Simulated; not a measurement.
Reactions of `O[Si](F)(Cl)Cl`.

Gas-phase electronic energies from the program, PBE0-D4/def2-TZVP geometries. CCSD(T)/CBS is the MP2 limit (def2-TZVPP, def2-QZVPP) plus CCSD(T) − MP2 in def2-TZVPP, frozen cores. This one scheme is used for every species. Each species was taken in one conformer, which may not be the lowest.

(1) Order these by ΔE at CCSD(T)/CBS, lowest first. (Best estimate.)
A. `O[Si](F)(Cl)Cl` + `O[SiH3]` → `O[Si](F)(Cl)O[SiH3]` + HCl
B. `O[Si](F)(Cl)Cl` + SiH₄ → `O[Si]([SiH3])(Cl)Cl` + H–F
C. `O[Si](F)(Cl)Cl` + `FC1C=CC1` → `O[SiH](Cl)Cl` + `FC1(F)C=CC1`
D. `O[Si](F)(Cl)Cl` + `C#N` → `N#C[Si](F)(Cl)Cl` + H₂O
E. `O[Si](F)(Cl)Cl` + `C=C[Si](N)(O)O` → `C=C[Si](O)(Cl)Cl` + `N[Si](O)(O)F`
F. `O[Si](F)(Cl)Cl` + `O=C=N[SiH3]` → `O=C=N[Si](F)(Cl)Cl` + `O[SiH3]`
G. `O[Si](F)(Cl)Cl` + `O[SiH2]N[Si](O)(F)F` → `O[SiH2]N[Si](O)(Cl)Cl` + `O[Si](F)(F)F`

Largest T1 diagnostic: 0.016, for `O=C=N[SiH3]`.

## Answers

(1) A (-38.1 kJ/mol), E (-28.4 kJ/mol), G (-5.7 kJ/mol), F (+16.0 kJ/mol), D (+85.8 kJ/mol), B (+142.9 kJ/mol), C (+183.5 kJ/mol).

Wall-clock times of runs on species here: PBE0-D4/def2-TZVP vibrational analysis (16 runs), 0.8 s to 3.6 min each. They ran on 2 to 4 threads of various AMD EPYC and Intel Xeon processors (where recorded), plus one NVIDIA H100 GPU for one of the runs. Some shared hosts and GPUs; development build.
